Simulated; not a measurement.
Consider the ligand exchange at a B–C bond: `CB(O)O` + `O[SiH3]` → `OB(O)O[SiH3]` + CH₄.

Gas-phase electronic energies from the program, PBE0-D4/def2-TZVP geometries. CBS: MP2 limit from def2 TZ/QZ plus the TZ coupled-cluster correction, frozen cores. This one scheme is used for every species. Functionals use def2-TZVPP. Each species was taken in one conformer, which may not be the lowest.

```json
{"level": "BHLYP-D4", "ΔE (kcal/mol)": "-36.1", "difference from CCSD(T)/CBS": "-2.9"}
{"level": "ωB97X-V", "ΔE (kcal/mol)": "-33.2", "difference from CCSD(T)/CBS": "0.0"}
{"level": "LC-ωPBE", "ΔE (kcal/mol)": "-32.4", "difference from CCSD(T)/CBS": "0.8"}
{"level": "RPA@PBE/def2-TZVPP", "ΔE (kcal/mol)": "-33.1", "difference from CCSD(T)/CBS": "0.1"}
{"level": "SCS-MP2/def2-TZVPP", "ΔE (kcal/mol)": "-34.0", "difference from CCSD(T)/CBS": "-0.8"}
{"level": "CCSD(T)/def2-TZVPP", "ΔE (kcal/mol)": "-33.7", "difference from CCSD(T)/CBS": "-0.5"}
{"level": "HF/def2-QZVPP", "ΔE (kcal/mol)": "-37.6", "difference from CCSD(T)/CBS": "-4.4"}
{"level": "MP2/def2-QZVPP", "ΔE (kcal/mol)": "-33.3", "difference from CCSD(T)/CBS": "-0.1"}
{"level": "MP2/CBS(def2)", "ΔE (kcal/mol)": "-33.1", "difference from CCSD(T)/CBS": "0.1"}
{"level": "CCSD/CBS(def2)", "ΔE (kcal/mol)": "-33.6", "difference from CCSD(T)/CBS": "-0.4"}
{"level": "CCSD(T)/CBS", "ΔE (kcal/mol)": "-33.2", "difference from CCSD(T)/CBS": "0"}
```

Largest T1 diagnostic among the species: 0.012.

At CCSD(T), def2-SVP lies −4.9 kcal/mol from the extrapolated value and def2-TZVPP −0.5 kcal/mol. From PBE to PBE0 (25 % exact exchange), in def2-TZVPP and without D4, ΔE moves by −1.4 kcal/mol.

CCSD(T)/CBS has its own doubt, a few kJ/mol and more with outer-core shells, so smaller differences from it don't rank the levels.

Wall times of runs on species here (5 to 10 atoms): PBE0-D4/def2-TZVPP single point (4 runs), 0.25 to 3.4 s each on 2 to 4 threads; LC-wPBE/def2-TZVPP single point (2 runs), 2.2 to 2.8 s each on 2 to 4 threads; CCSD(T)/def2-QZVPP single point (2 runs), 4.8 to 10 s each on 2 threads, plus one NVIDIA H100 GPU for one of the runs; PBE0-D4/def2-TZVP vibrational analysis (4 runs), 1.7 s to 3.3 min each on 2 to 4 threads. The processor was Arm Neoverse V1 (where recorded). Some hosts and some GPUs were shared, and the program was a development build.
